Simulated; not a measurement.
Gas-phase electronic energies from the program, PBE0-D4/def2-TZVP geometries. CCSD(T)/CBS is the MP2 limit (def2-TZVPP, def2-QZVPP) plus CCSD(T) − MP2 in def2-TZVPP, frozen cores. DFT in def2-TZVPP. One conformer a species, not always the lowest.

`C=N[SiH]([SiH3])Cl` + `B1C[SiH2]C1` → `[SiH3][SiH]1CBC1` + `C=N[SiH2]Cl`  (formal exchange of groups at the Si–Si bond)

`C=N[SiH]([SiH3])Cl`:

```xyz
11

C     0.746   -2.212    0.048
N     0.004   -1.352   -0.491
Si   -0.834   -0.046    0.260
Si    0.058    1.959   -0.546
Cl   -0.636   -0.051    2.328
H     1.236   -2.976   -0.565
H     0.945   -2.257    1.128
H    -2.276   -0.224   -0.034
H    -0.638    3.103    0.099
H     1.505    2.008   -0.208
H    -0.110    2.048   -2.020
```

`B1C[SiH2]C1`:

Z-matrix (Å, degrees):
```
Si
C 1 1.913
B 1 2.183 2 44.0
C 1 1.913 2 81.8 3 -26.3
H 1 1.483 2 116.3 3 89.1
H 1 1.484 2 115.1 3 -140.2
H 2 1.085 1 125.4 3 -120.0
H 2 1.095 1 100.6 3 114.3
H 3 1.198 1 128.4 2 109.6
H 4 1.085 1 125.4 2 146.3
H 4 1.095 1 100.6 2 -88.0
```

`[SiH3][SiH]1CBC1`:

```xyz
14

Si    0.718   -0.378   -2.085
Si    0.727   -0.015    0.219
C    -0.336    1.440    0.900
B    -1.317    0.238    0.938
C    -0.506   -1.037    1.290
H     1.338   -1.692   -2.409
H    -0.682   -0.370   -2.586
H     1.486    0.688   -2.785
H     2.108   -0.022    0.773
H    -0.575    2.346    0.352
H     0.209    1.666    1.822
H    -2.319    0.203    0.281
H     0.023   -1.040    2.248
H    -0.875   -2.027    1.042
```

`C=N[SiH2]Cl`:

Z-matrix (Å, degrees):
```
Si
N 1 1.722
Cl 1 2.066 2 113.1
H 1 1.478 2 108.1 3 119.3
H 1 1.478 2 108.1 3 -119.3
C 2 1.257 1 127.9 3 -0.0
H 6 1.099 2 123.8 1 -0.0
H 6 1.096 2 120.1 1 180.0
```

```json
{"species": "`C=N[SiH]([SiH3])Cl`", "PBE0 energy (Eh)": "-1135.25278"}
{"species": "`B1C[SiH2]C1`", "PBE0 energy (Eh)": "-394.53647"}
{"species": "`[SiH3][SiH]1CBC1`", "PBE0 energy (Eh)": "-685.11875"}
{"species": "`C=N[SiH2]Cl`", "PBE0 energy (Eh)": "-844.67182"}
```

Q: Work out ΔE.

A: ΔE = (-685.11875) + (-844.67182) − (-1135.25278) − (-394.53647) = -0.00132 Eh = -3.5 kJ/mol. CCSD(T)/CBS gives -4.7 kJ/mol.

Largest T1 diagnostic among the species: 0.013.

Wall-clock times of runs on species here (8 to 14 atoms): PBE0-D4/def2-TZVPP single point (4 runs), 3.5 to 6 s each on 2 to 4 threads; MP2/def2-QZVPP single point (4 runs), 20 to 54 s each on 2 to 4 threads; PBE0-D4/def2-TZVP relaxation (4 runs), 37 to 44 s each on 2 to 4 threads; PBE0-D4/def2-TZVP vibrational analysis (2 runs), 2 to 3.4 min each on 2 threads; CCSD(T)/def2-TZVPP single point (4 runs), 70 s to 17 min each on 2 to 4 threads. The processor was Arm Neoverse V1. The hosts were shared, so the times are rough. The program was a development build.
